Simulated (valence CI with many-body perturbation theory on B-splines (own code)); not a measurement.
Ladder of approximations for Og XLV

Calculated by valence CI with perturbative core correlation (CI+MBPT): six valence electrons over a frozen Dirac-Fock core [Xe] 4f14, a basis of 7 s, 7 p, 8 d, 6 f, 4 g, 1 h functions for each j, with the one-electron correlation potential Σ1, the two-electron term Σ2, the three-electron term Σ3, Breit, model QED; selected CI, second order for the rest, scaled by the run's own slope (own B-spline code, finite nucleus).

The last digits are not significant, and no measured levels were compared; by estimate large intervals hold to a few tenths of a per cent, small ones and those within an open d or f shell to about a per cent. Among the levels kept, up to 530 cm⁻¹ of a level comes from second order outside the variational space, and about a tenth of that is noise between levels of different J, which matters for small intervals. The list stops below the first excitations out of the core. Only levels of the ground parity were solved; by the run's estimate the other parity begins above the list, which can be wrong where configurations are misplaced. The start configuration was taken from a lighter ion of the sequence.

Each rung adds one term. CI alone is the Dirac-Coulomb CI over the frozen core; QED comes last and gives the full result, which names the levels. Energies are above (5d3/2^4 5d5/2^2) J=4 on the same rung, in eV.

Levels are named by their leading jj configuration (3d3/2^4 stands for four electrons in 3d with j = 3/2), which in mixed levels can hold well under half, so a name can repeat and another be missing. Letters in brackets count levels of one name in rising energy.

```csv
Level,CI alone
(5d3/2^4 5d5/2^2) J=2,2.62
(5d3/2^4 5d5/2^2) J=0,9.41
(5d3/2^3 5d5/2^3) J=3 [a],50.84
(5d3/2^3 5d5/2^3) J=4 [a],51.24
(5d3/2^3 5d5/2^3) J=1 [a],52.44
(5d3/2^3 5d5/2^3) J=5,54.61
(5d3/2^3 5d5/2^3) J=6,55.12
(5d3/2^3 5d5/2^3) J=2 [a],56.65
(5d3/2^3 5d5/2^3) J=3 [b],57.33
(5d3/2^3 5d5/2^3) J=0,59.81
(5d3/2^3 5d5/2^3) J=1 [b],61.87
(5d3/2^3 5d5/2^3) J=4 [b],62.57
(5d3/2^3 5d5/2^3) J=3 [c],62.72
(5d3/2^3 5d5/2^3) J=2 [b],62.64
(5d3/2^2 5d5/2^4) J=2 [a],103.73
(5d3/2^2 5d5/2^4) J=0 [a],104.40
```

Task: What do these energies become with core correlation, Breit and QED?

Result: (5d3/2^4 5d5/2^2) J=2 2.64 (+0.018); (5d3/2^4 5d5/2^2) J=0 9.54 (+0.128); (5d3/2^3 5d5/2^3) J=3 [a] 51.12 (+0.280); (5d3/2^3 5d5/2^3) J=4 [a] 51.39 (+0.154); (5d3/2^3 5d5/2^3) J=1 [a] 52.80 (+0.355); (5d3/2^3 5d5/2^3) J=5 54.48 (-0.130); (5d3/2^3 5d5/2^3) J=6 54.84 (-0.272); (5d3/2^3 5d5/2^3) J=2 [a] 56.69 (+0.040); (5d3/2^3 5d5/2^3) J=3 [b] 57.32 (-0.009); (5d3/2^3 5d5/2^3) J=0 59.66 (-0.151); (5d3/2^3 5d5/2^3) J=1 [b] 61.76 (-0.107); (5d3/2^3 5d5/2^3) J=4 [b] 62.38 (-0.191); (5d3/2^3 5d5/2^3) J=3 [c] 62.52 (-0.190); (5d3/2^3 5d5/2^3) J=2 [b] 62.56 (-0.086); (5d3/2^2 5d5/2^4) J=2 [a] 104.28 (+0.554); (5d3/2^2 5d5/2^4) J=0 [a] 105.07 (+0.672).

Task: How does the ionisation energy move along the ladder, and which term matters most?

Result: CI alone 1728.4, + Σ1 1730.8, + Σ2 1734.0, + Σ3 1733.9, + Breit 1732.9, + QED 1732.9 eV. The largest step is Σ2, 3.2 eV.

Cost: the run behind this took 42 min of wall time on one thread of Intel Xeon at 2.3 GHz. The host was shared, so the time is rough.
